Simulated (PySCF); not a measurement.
# Circular dichroism: SMILES O=C[C@@]12CCC[C@@H]1C2, C7H10O

Cartesian coordinates in Å; atom numbers follow the order of the lines, from 1:
```xyz
18

O     2.350   -1.792    1.162
C     2.156   -0.742    0.606
C     0.877   -0.339   -0.004
C    -0.304   -1.284    0.048
C    -1.537   -0.386   -0.111
C    -1.132    0.969    0.486
C     0.358    1.081    0.238
C     0.895    0.709   -1.095
H     2.968    0.032    0.530
H    -0.250   -2.074   -0.717
H    -0.289   -1.788    1.028
H    -1.787   -0.268   -1.177
H    -2.432   -0.806    0.370
H    -1.308    0.981    1.575
H    -1.701    1.809    0.057
H     0.944    1.770    0.853
H     1.874    1.112   -1.371
H     0.215    0.567   -1.940
```

Method: TDDFT B3LYP/def2-SVPD circular dichroism and optical rotation, one conformer, gas phase in PySCF. Geometry: PBE0-D3(BJ)/def2-SVP.

The molecule is flexible and this is one conformer; a measurement averages over conformers. States above about 7.1 eV lie in this functional's continuum (it starts at minus the energy of the highest occupied orbital, well below the true ionisation energy for most functionals) and depend on the basis.

Problem. Assign R or S to each stereocentre.

Solution. C3 R, C7 R.

Problem. List the lowest 8 singlet excitations with oscillator and rotatory strengths.

Solution. Rotatory strengths R in 10⁻⁴⁰ esu² cm², velocity form and length form (origin at the centre of mass); f in length form.
| state | E (eV) | λ (nm) | f | R (velocity) | R (length) | main |
| --- | --- | --- | --- | --- | --- | --- |
| 1 | 4.40 | 282 | 0.0003 | +7.6 | +7.4 | HOMO→LUMO 0.97 |
| 2 | 6.34 | 195 | 0.163 | -33.6 | -33.3 | HOMO−1→LUMO 0.85 |
| 3 | 6.66 | 186 | 0.001 | -0.4 | -0.7 | HOMO−2→LUMO 0.69, HOMO→LUMO+1 0.27 |
| 4 | 6.74 | 184 | 0.049 | +5.0 | +5.1 | HOMO→LUMO+1 0.60, HOMO−2→LUMO 0.27 |
| 5 | 7.17 | 173 | 0.036 | +8.4 | +7.9 | HOMO→LUMO+2 0.86 |
| 6 | 7.29 | 170 | 0.020 | -9.4 | -9.3 | HOMO→LUMO+3 0.88 |
| 7 | 7.38 | 168 | 0.015 | -9.0 | -9.0 | HOMO−1→LUMO+1 0.81, HOMO→LUMO+4 0.10 |
| 8 | 7.44 | 167 | 0.017 | +6.0 | +6.3 | HOMO→LUMO+4 0.78, HOMO−1→LUMO+1 0.12 |

Among the states computed, the strongest CD band (largest |R|) is state 2. The largest dissymmetry factor in size, g = 4R/(D+G), with D and G the electric and magnetic dipole strengths, is +0.12 for state 1 (velocity form, f = 0.0004), among bands with |R| over 0.5. The mirror image has the same energies and oscillator strengths and all R with the opposite sign.

Timing: a run of the PySCF calculation behind this (18 atoms in its input) needed 67 s of wall time on one thread of Arm Neoverse V2, with a peak memory of 0.97 GiB. The host was shared with other jobs.
